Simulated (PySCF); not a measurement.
Order these species by their calculated properties.

Each SMILES stands for a single optimised conformer of the isolated species, non-relativistic unless stated; the electronic structure was computed with PySCF and density fitting.

Dipoles, sizes and rotational constants follow the conformer. The torsions of the flexible species, by atom-mapped SMILES:
- `[CH3:1][CH+:2][c:3]1[cH:4][cH:5][cH:6][c:7]([F:8])[c:9]1[O:10][CH3:11]`: C1–C2–C3–C4 0°, C7–C9–O10–C11 0°
- `[CH3:1][C:2]([CH3:3])=[N:4]/[N:5]=[C:6](/[CH3:7])[CH:8]([CH3:9])[CH3:10]`: C2–N4–N5–C6 -99°, N5–C6–C8–C9 -104°
- `[F:1][CH2:2][Si@@H:3]([PH2:4])[Si:5]([F:6])([F:7])[F:8]`: F1–C2–Si3–P4 59°, C2–Si3–Si5–F6 65°, H–P4–Si3–C2 -70°, H–P4–Si3–C2 -164°
- `[CH:1]#[C:2][c:3]1[n:4][n:5][c:6]([CH:7]2[CH2:8][CH2:9]2)[o:10]1`: N5–C6–C7–C8 -39°
- `[CH2:1]=[CH:2]/[C:3](=[N:4]\[NH2:5])[C:6]([CH3:7])([CH3:8])[CH2:9][CH3:10]`: C1–C2–C3–N4 45°, C2–C3–C6–C7 -93°, C3–C6–C9–C10 -65°, H–N5–N4–C3 21°, H–N5–N4–C3 154°
- `[H]/[N:1]=[CH:2]/[CH:3][O-:4]`: N1–C2–C3–O4 180°
- `[CH3:1][O:2][c:3]1[cH:4][cH:5][c:6]([C:7](=[O:8])[O-:9])[s:10]1`: C1–O2–C3–C4 0°, C5–C6–C7–O8 180°

The conformers of `CN1CCCN1C1CCC1`, `C=C[C@H]1CCN(CCC)N1`, `C=CCN(C=C)NCCC`, `C=CN1CCCN1C(C)C` and `CSC1=C[CH+][C@H](C)CC1` aren't listed.

(1) Rank by HOMO energy, lowest first (PBE0/pcSseg-1 at GFN2-xTB geometries).
A. `C=CCN(C=C)NCCC`
B. `CC(C)=N/N=C(/C)C(C)C`
C. `CN1CCCN1C1CCC1`
D. `C=CN1CCCN1C(C)C`
E. `C[CH+]c1cccc(F)c1OC`
F. `FC[Si@@H](P)[Si](F)(F)F`
G. `C=C[C@H]1CCN(CCC)N1`

(2) By how much do the two ends of that ranking differ?

(3) Rank by dipole moment, lowest first (PBE0/pcSseg-1 at GFN2-xTB geometries).
A. `CC(C)=N/N=C(/C)C(C)C`
B. `C=C/C(=N\N)C(C)(C)CC`
C. `FC[Si@@H](P)[Si](F)(F)F`
D. `C#Cc1nnc(C2CC2)o1`

(4) Give the two extremes of that set in atomic units.

(5) Rank by smallest rotational constant, highest first (GFN2-xTB).
A. `CC(/C(=N/N)C=C)(C)CC`
B. `CC([N])=O` [triplet]
C. `CC(C)/C(=N\N=C(C)C)C`
D. `COc1ccc(C(=O)[O-])s1`
E. `c1(c(c([CH+]C)ccc1)OC)F`
F. `[H]/N=C/[CH][O-]` [radical]

(6) By how much do the two ends of that ranking differ?

(7) Rank by HOMO–LUMO gap, lowest first (PBE0/pcSseg-1 at GFN2-xTB geometries).
A. `C=CN1CCCN1C(C)C`
B. `C#Cc1nnc(C2CC2)o1`
C. `C=C/C(=N\N)C(C)(C)CC`
D. `C[CH+]c1cccc(F)c1OC`
E. `C(/C(C)C)(C)=N/N=C(C)C`
F. `CSC1=C[CH+][C@H](C)CC1`

(8) By how much do the two ends of that ranking differ?

## Answers

(1) E (-11.43 eV), F (-8.20 eV), B (-6.35 eV), C (-6.16 eV), G (-5.89 eV), A (-5.63 eV), D (-5.28 eV).

(2) By 6.15 eV, between `C=CN1CCCN1C(C)C` and `C[CH+]c1cccc(F)c1OC`.

(3) B (1.82 D), C (2.02 D), A (2.25 D), D (3.38 D).

(4) `C=C/C(=N\N)C(C)(C)CC`: 0.72 au; `C#Cc1nnc(C2CC2)o1`: 1.33 au.

(5) B (5.799 GHz), F (4.255 GHz), A (0.918 GHz), C (0.706 GHz), E (0.607 GHz), D (0.557 GHz).

(6) By 5.242 GHz, between `CC([N])=O` [triplet state] and `COc1ccc(C(=O)[O-])s1`.

(7) D (3.41 eV), F (4.49 eV), C (5.55 eV), B (5.87 eV), A (6.48 eV), E (6.64 eV).

(8) By 3.23 eV, between `CC(C)=N/N=C(/C)C(C)C` and `C[CH+]c1cccc(F)c1OC`.

Cost: 13 timed runs behind this (inputs of 7 to 26 atoms) took 15 s to 3.3 min of wall time each (median 75 s), on one thread of various AMD EPYC, Arm Neoverse and Intel Xeon processors (where recorded). Some hosts were shared, so the times are rough.
